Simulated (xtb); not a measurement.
Cl$_{2}$Lu (SMILES [Cl][Lu][Cl]), doublet, from a rough starting geometry (GFN-xTB shapes and energies of metal compounds can be far from the true ones) (the multiplicity is a formal guess).

Here is a job for xtb.
```
$ xtb mol.xyz --gfn 2 --uhf 1 --opt vtight --json

# file mol.xyz
3

Lu     0.68369999    -0.05535818     0.75390102
Cl     0.96159436     0.34118802    -1.42299396
Cl    -1.68831172    -0.31084956     0.62140538
```

Problem. What does this run give for the total energy at the end of the optimisation, dipole moment?

Solution. 
The total energy at the end of the optimisation is -10.154751 Ha and the dipole moment comes out as 2.76 D.
